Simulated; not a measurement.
Isomers of C$_{2}$H$_{3}$AlFN, relaxed with PBE0-D4/def2-TZVP; electronic energies, one conformer each and not always the lowest. Functionals use def2-TZVPP; CBS adds triple-zeta CCSD(T) − MP2 to the MP2 limit of def2-TZVPP and def2-QZVPP.

Q: Order them by energy at frozen-core CCSD(T)/CBS, lowest first. (Estimate.)
A. `[CH3][Al]([F])[C]#N`
B. `C#[C][Al]([NH2])[F]`
C. `N=[C]1[AlH][CH]1F`

A: A (0.0 kcal/mol), B (8.2 kcal/mol), C (135.2 kcal/mol).

Q: How do B2PLYP, HF/CBS(def2), B3LYP, PBE-D4 place them (kcal/mol, against `[CH3][Al]([F])[C]#N`)? (Best estimate.)

A: Computed: 
```tsv
isomer	B2PLYP	HF/CBS(def2)	B3LYP	PBE-D4
`N=[C]1[AlH][CH]1F`	134.8	146.8	129.6	116.2
`C#[C][Al]([NH2])[F]`	9.8	10.3	9.5	10.6
```

B3LYP here is the variant with VWN-RPA as its local correlation; programs differ in this.

Wall-clock times of runs on species here: PBE0-D4/def2-TZVP vibrational analysis (3 runs), 2.2 to 5.1 min each. They ran on 2 threads of Arm Neoverse V2 or Intel Xeon Platinum 8375C (where recorded). Some shared hosts; development build.
